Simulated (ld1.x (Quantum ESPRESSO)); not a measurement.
## Scattering properties, ultrasoft potential for germanium

```
Element                 : Ge (Z = 32)
Generator               : ld1.x (Quantum ESPRESSO) 7.5
Type                    : ultrasoft
Functional              : LDA (PZ)
Relativity              : scalar-relativistic
Frozen core             : [Ar]
Valence charge          : 14
Reference configuration : 3d10 4s2 4p2
Partial waves           : 4s (bound): rcut 1.60, rcutus 1.95 bohr; 4s channel at -0.1 Ry: rcut 1.60, rcutus 1.95 bohr; 4p (bound): rcut 1.45, rcutus 2.05 bohr; 4p channel at 3.5 Ry: rcut 1.45, rcutus 2.05 bohr; 3d (bound): rcut 0.90, rcutus 1.05 bohr; 3d channel at -1.4 Ry: rcut 0.90, rcutus 1.05 bohr
Local potential         : all-electron potential smoothed inside 1.60 bohr (lloc = -1)
Core correction         : a·sin(br)/r model core inside 0.80 bohr
Augmentation charge     : built from norm-conserving waves at rcut, not smoothed further
```

The phase is arctan(r·u′/u) with u = r·R(r), unwrapped; energies in Ry, scanned from -4 to 5 Ry. A pole is an energy at which the radial function vanishes at the test radius. The pseudo phase is shifted by a multiple of π to meet the all-electron one at the reference energy, and phase errors are pseudo minus all-electron; the curves can meet again beyond the range given. Levels narrower than the energy grid can be missing from the lists of poles.

Question: For each channel, where are the poles, and over which energies does the pseudopotential scatter like the atom?

Answer:

```tsv
channel	radius (bohr)	reference energy (Ry)	poles, all-electron	poles, pseudo	unbroken range about the reference energy with phases within 0.05 rad	phase error 1 Ry above the reference energy (rad)
s	2.26	-0.88	0.85	0.85	below 4.6	+0.000
p	2.26	-0.30	2.19	2.18	the whole range	-0.001
d	2.26	-2.17	-2.12, 4.53	-2.12, 4.55	the whole range	-0.000
```

Phases in the d channel:

| E (Ry) | all-electron | pseudo |
| --- | --- | --- |
| -4.00 | 1.349 | 1.349 |
| -3.52 | 1.332 | 1.332 |
| -3.04 | 1.306 | 1.306 |
| -2.56 | 1.248 | 1.248 |
| -2.08 | -1.658 | -1.658 |
| -1.60 | -1.831 | -1.831 |
| -1.12 | -1.885 | -1.885 |
| -0.64 | -1.942 | -1.942 |
| -0.16 | -2.023 | -2.023 |
| 0.32 | -2.155 | -2.155 |
| 0.80 | -2.409 | -2.410 |
| 1.28 | -2.967 | -2.967 |
| 1.76 | -3.760 | -3.760 |
| 2.24 | -4.221 | -4.220 |
| 2.72 | -4.434 | -4.434 |
| 3.20 | -4.551 | -4.550 |
| 3.68 | -4.625 | -4.624 |
| 4.16 | -4.679 | -4.677 |
| 4.64 | -4.721 | -4.720 |

Run time: the run behind this needed 1.5 s of wall time on one thread (processor not recorded).
